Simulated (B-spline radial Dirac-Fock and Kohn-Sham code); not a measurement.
## Cf²⁺: N6-O45O45 lines in intermediate coupling

System: Cf²⁺ in the configuration [Rn] 5f10, inside a Watson sphere of charge -2 and radius 2 Å (a model of the Madelung potential; inside it an electron's potential energy is raised by 14.4 eV).

Input of the calculation (task.json; shells as n, l, electrons):

```json
{"items": [{
  "Z": 98,
  "q": 2,
  "cfg": [[1, 0, 2], [2, 0, 2], [2, 1, 6], [3, 0, 2], [3, 1, 6], [3, 2, 10], [4, 0, 2], [4, 1, 6], [4, 2, 10], [4, 3, 14], [5, 0, 2], [5, 1, 6], [5, 2, 10], [5, 3, 10], [6, 0, 2], [6, 1, 6]],
  "A": 251,
  "rrms": 5.8435,
  "watson": [-2, 2.0],
  "do": ["binding", "quiet", "double"]
}]}
```

Command: `python xray_run.py task.json out`

Method: multi-electron Dirac-Fock with separately optimised hole states, Breit and Lamb-shift corrections added in first order. Computed with a B-spline atomic structure program. The two-hole levels come from diagonalising the Coulomb interaction among the jj configurations; intensities are independent-particle Coulomb rates. Kinetic energies are from the vacuum level. Electron correlation is not included. Open outer shells are spectators and are not coupled to the holes.

```
kinetic energy (eV)  J  leading jj holes (weight)  leading LS term (weight)
              226.4  0                O4O4 (0.98)                ¹S0 (0.56)
              232.3  2                O4O4 (0.99)                ³F2 (0.57)
              242.3  4                O4O5 (0.99)                ¹G4 (0.88)
              242.8  1                O4O5 (1.00)                ³P1 (1.00)
              243.8  2                O4O5 (0.99)                ³P2 (0.51)
              246.0  3                O4O5 (1.00)                ³F3 (1.00)
              251.5  0                O5O5 (0.98)                ³P0 (0.56)
              256.0  2                O5O5 (1.00)                ¹D2 (0.49)
              258.1  4                O5O5 (0.99)                ³F4 (0.88)
```

The intensity is shared as follows: 242.3 eV 47.9 %, 232.3 eV 21.0 %, 246.0 eV 8.7 %, 256.0 eV 7.2 %, 226.4 eV 6.3 %, 258.1 eV 4.6 %, 243.8 eV 3.0 %, 242.8 eV 0.7 %, 251.5 eV 0.6 %.

The strongest line, by its leading LS label ¹G4, lies at 242.3 eV. The mean weight of the leading component is 0.99 in jj and 0.72 in LS coupling, so jj labels describe these levels better.
